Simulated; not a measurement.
Ionisation ladder of holmium, from Ho to Ho21+. Each ion is in the ground configuration listed by NIST, and IE = E(next ion) - E(this ion). Calculated with a radial shooting solver on a logarithmic mesh with Libxc functionals: Dirac Kohn-Sham, relativistic LDA (MacDonald-Vosko exchange, VWN5 correlation), spin-unpolarised, spherical densities, finite nucleus; open shells fill j = l - 1/2 first; Fermi nuclear charge, rms radius 5.2022 fm.

| species | configuration | IE, Delta-SCF (eV) | -e(HOMO) (eV) | HOMO | IE, NIST (eV) | kind | error (eV) |
|---|---|---|---|---|---|---|---|
| Ho | [Xe] 4f11 6s2 | 6.505 | 2.975 | 4f7/2 | 6.022 | exp. | +0.483 |
| Ho+ | [Xe] 4f11 6s1 | 11.984 | 9.194 | 6s1/2 | 11.78 | semi-emp. | +0.203 |
| Ho2+ | [Xe] 4f11 | 25.817 | 17.175 | 4f7/2 | 22.79 | semi-emp. | +3.027 |
| Ho3+ | [Xe] 4f10 | 45.028 | 34.973 | 4f7/2 | 42.5 | semi-emp. | +2.508 |
| Ho4+ | [Xe] 4f9 | 76.259 | 55.489 | 4f7/2 | - |  | - |
| Ho5+ | [Kr] 4d10 4f9 5s2 5p5 | 91.603 | 72.253 | 4f7/2 | 95 | theory | -3.397 |
| Ho6+ | [Kr] 4d10 4f9 5s2 5p4 | 107.45 | 89.764 | 4f7/2 | 112 | theory | -4.5 |
| Ho7+ | [Kr] 4d10 4f9 5s2 5p3 | 138.25 | 107.97 | 4f7/2 | 129 | theory | +9.3 |
| Ho8+ | [Kr] 4d10 4f10 5s2 5p1 | 133.81 | 121.01 | 4f7/2 | 155 | theory | -21.2 |
| Ho9+ | [Kr] 4d10 4f9 5s2 5p1 | 166.17 | 146.92 | 4f7/2 | 173 | theory | -6.8 |
| Ho10+ | [Kr] 4d10 4f9 5s2 | 181.74 | 167.60 | 4f7/2 | 197 | theory | -15.3 |
| Ho11+ | [Kr] 4d10 4f8 5s2 | 211.08 | 196.14 | 4f7/2 | 229 | theory | -17.9 |
| Ho12+ | [Kr] 4d10 4f7 5s2 | 241.98 | 226.28 | 4f7/2 | 263 | theory | -21.0 |
| Ho13+ | [Kr] 4d10 4f6 5s2 | 280.01 | 259.38 | 4f5/2 | 284 | theory | -4.0 |
| Ho14+ | [Kr] 4d10 4f6 5s1 | 305.74 | 283.88 | 4f5/2 | 305 | theory | +0.7 |
| Ho15+ | [Kr] 4d10 4f4 5s2 | 321.18 | 319.60 | 5s1/2 | 340 | theory | -18.8 |
| Ho16+ | [Kr] 4d10 4f5 | 361.43 | 343.51 | 4f5/2 | 373 | theory | -11.6 |
| Ho17+ | [Kr] 4d10 4f4 | 398.14 | 379.57 | 4f5/2 | 408 | theory | -9.9 |
| Ho18+ | [Kr] 4d10 4f3 | 436.15 | 416.93 | 4f5/2 | 441 | theory | -4.9 |
| Ho19+ | [Kr] 4d10 4f2 | 475.40 | 455.57 | 4f5/2 | 475 | theory | +0.4 |
| Ho20+ | [Kr] 4d10 4f1 | 515.87 | 495.44 | 4f5/2 | 510 | theory | +5.9 |
| Ho21+ | [Kr] 4d10 | 716.13 | 695.58 | 4d5/2 | 715 | theory | +1.1 |

Reference values: NIST Atomic Spectra Database (exp. = measured, semi-emp. = semi-empirical, theory = theoretical value adopted there). Errors are taken from the NIST values before rounding. The ionisation energy per charge of the ion left behind rises most, in proportion, at Ho2+ ([Xe] 4f11), from 5.992 to 8.606 eV. Against the entries that are not theoretical the mean signed error is +7.2 % and the largest +13.3 %. Spin polarisation and multiplet splitting are left out, so open shells lie too high by an amount that depends on their filling. Where the value falls from one ion to the next, the NIST configurations are not the lowest of this model.

Beside tabulated values, note that spin-unpolarised runs miss the spin-polarisation part of the exchange energy of open shells. No tabulated value is given for the 4+ ions of Nd, Pm and Eu to Yb, where it belongs to another shell than the one emptied here.

Time and hardware: 23 timed runs behind this took 0.11 to 0.21 s of wall time each (median 0.15 s), on one thread (processor not recorded).
